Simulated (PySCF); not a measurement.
Geometry:
| atom | x (Å) | y (Å) | z (Å) |
| --- | --- | --- | --- |
| B1 | 0.012 | 1.589 | 0.033 |
| C2 | -0.423 | 0.169 | 0.424 |
| Si3 | 1.357 | -0.575 | 0.253 |
| C4 | -1.359 | -0.599 | -0.475 |
| F5 | -1.225 | -1.962 | -0.287 |
| H6 | 0.083 | 1.902 | -1.137 |
| H7 | 0.367 | 2.380 | 0.874 |
| H8 | -0.681 | 0.050 | 1.489 |
| H9 | 2.376 | 0.519 | 0.346 |
| H10 | 1.494 | -1.219 | -1.082 |
| H11 | 1.601 | -1.544 | 1.356 |
| H12 | -2.410 | -0.339 | -0.260 |
| H13 | -1.157 | -0.376 | -1.536 |

Geometry: PBE0-D3(BJ)/def2-SVP; GIAO absolute shieldings from PySCF 2.14, gas phase, non-relativistic, averaged over equivalent atoms.

At PBE0/cc-pVDZ (114 basis functions, 9.8 s wall time on 1 thread of an Arm Neoverse V1, shared host):
```csv
atoms,σ (ppm)
B1,52.8
C4,114.5
C2,154.1
Si3,508.9
F5,399.0
H6/H7,24.73
H12,26.44
H13,26.60
H9/H10/H11,27.79
H8,27.96
```

Question: Estimate the result of repeating the calculation with PBE0/def2-TZVP.

Answer: 
```
     atoms  σ at PBE0/def2-TZVP  change
        B1                 40.4   -12.4
        C4                 99.1   -15.4
        C2                142.2   -11.9
       Si3                434.8   -74.1
        F5                391.6    -7.4
     H6/H7                24.93   +0.20
       H12                26.55   +0.11
       H13                26.69   +0.09
H9/H10/H11                27.66   -0.13
        H8                28.06   +0.10
```

The largest change is at Si3 (silicon bonded to C, 3 H). Cost: 209 basis functions, 23 s wall time on 1 thread of an Arm Neoverse V1, shared host.

A carbon bonded to boron is broadened by the quadrupolar boron nucleus and is often missing from a measured spectrum.
